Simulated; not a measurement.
The gradient vanishes at this geometry of C2H6OSi2.

```xyz
11

O      2.1543     0.7964     0.4229
C      0.9155     0.3013     0.1651
Si    -1.2823    -0.9023    -0.4203
Si    -0.7377     1.2049     0.4368
C      0.5881    -0.9269    -0.3350
H      2.8230     0.1206     0.1908
H     -1.8748    -1.0062    -1.7931
H     -1.9891    -1.8916     0.4564
H     -0.9056     2.4426    -0.3904
H     -1.0202     1.5546     1.8659
H      1.3286    -1.6936    -0.5990
```
Charge 0, spin multiplicity 1.

### Question
A frequency calculation with PBE/def2-TZVP, restricted follows. What does it show?

### Answer
Minimum. Harmonic wavenumbers (cm⁻¹): 128, 314, 316, 386, 424, 430 (the lowest ones). Another start of this set ends 1.21 eV lower at this level (C1=C[SiH2][SiH2]O1; Cs).
